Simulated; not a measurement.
Reaction (redistribution): `C[Se][SiH3]` + `C[Se][AlH2]` → `C[Se][SiH2][Se]C` + `[AlH3]`

Computed with an electronic-structure code on PBE0-D4/def2-TZVP structures; ΔE is electronic, products minus reactants. CCSD(T)/CBS adds triple-zeta CCSD(T) − MP2 to the extrapolated MP2 energy (def2 sets, frozen cores). This one scheme is used for every species. Functionals use def2-TZVPP. B3LYP here is the variant with VWN-RPA as its local correlation; programs differ in this. For Se outer-core shells are correlated without core-valence functions, which leaves a few kJ/mol of doubt a bond. Scalar relativity is left out up to krypton. One conformer a species, not always the lowest.

`C[Se][SiH3]`:

```xyz
9

C    -0.101    0.042    1.599
Se   -1.426   -0.047    0.160
Si    0.055   -0.043   -1.556
H     0.544   -0.833    1.573
H    -0.662    0.054    2.532
H     0.485    0.955    1.516
H    -0.747   -0.112   -2.803
H     0.972   -1.211   -1.475
H     0.880    1.195   -1.548
```

`C[Se][AlH2]`:

```xyz
8

C    -1.352   -0.327    0.395
Se    0.376   -1.255    0.492
Al    1.711    0.350   -0.472
H    -1.739   -0.225    1.407
H    -2.029   -0.931   -0.204
H    -1.233    0.656   -0.057
H     1.011    1.693   -0.941
H     3.254    0.040   -0.620
```

`C[Se][SiH2][Se]C`:

```xyz
13

C    -1.425   -1.555    1.560
Se    0.446   -1.230    1.077
Si    0.099   -0.672   -1.099
Se    1.753    0.697   -1.802
C     1.411    2.163   -0.551
H    -1.778   -2.481    1.113
H    -1.451   -1.639    2.645
H    -2.043   -0.717    1.243
H     0.135   -1.832   -2.025
H    -1.245   -0.031   -1.163
H     2.247    2.853   -0.649
H     0.483    2.668   -0.813
H     1.366    1.776    0.465
```

`[AlH3]`:

Cartesian coordinates in Å:
```
Al 0.000 0.000 0.000
H -1.306 0.688 -0.579
H 0.895 0.765 1.062
H 0.412 -1.453 -0.483
```

| level | ΔE (eV) |
| --- | --- |
| B3LYP-D4 | 0.59 |
| ωB97X-V | 0.60 |
| PBE | 0.66 |
| r2SCAN | 0.66 |
| PBE0 | 0.66 |
| B3LYP | 0.69 |
| MP2/CBS(def2) | 0.57 |
| CCSD/CBS(def2) | 0.62 |

Q: What does CCSD(T)/CBS give? (An estimate is asked.)

A: the program gave: +0.61 eV. The listed levels differ from it by -0.02, -0.01, 0.05, 0.05, 0.05, 0.08, -0.04, 0.01 eV.

Largest T1 diagnostic among the species: 0.010.

The D4 term adds −0.10 eV with B3LYP and −0.06 eV with PBE0; it sums over pairs of atoms, weighted by their polarisabilities, and B3LYP, whose exchange is more repulsive, gets the larger term. In def2-TZVPP, CCSD(T) changes the Hartree–Fock value by −0.09 eV (the triples alone add −0.01 eV) and MP2 changes it by −0.13 eV.

CCSD(T)/CBS has its own doubt, a few kJ/mol and more with outer-core shells, so smaller differences from it don't rank the levels.

Wall times of runs on species here (4 to 13 atoms): PBE0-D4/def2-TZVPP single point (4 runs), 0.35 to 7 s each on 2 threads, plus one NVIDIA H100 GPU for one of the runs; B3LYP-D4/def2-TZVPP single point (4 runs), 0.5 to 10 s each on 2 threads, plus one NVIDIA H100 GPU for one of the runs; CCSD(T)/def2-TZVPP single point (4 runs), 0.85 s to 2.9 min each on 2 threads, plus one NVIDIA H100 GPU for 2 of the runs; wB97X-V/def2-TZVPP single point (4 runs), 1.3 to 18 s each on 2 threads, plus one NVIDIA H100 GPU for one of the runs; PBE0-D4/def2-TZVP relaxation (4 runs), 1.1 to 50 s each on 2 threads, plus one NVIDIA H100 GPU for one of the runs; PBE0-D4/def2-TZVP vibrational analysis (3 runs), 6 s to 4 min each on 2 threads. The processor was AMD EPYC 7R13 (where recorded). Some hosts and some GPUs were shared, so the times are rough. The program was a development build.
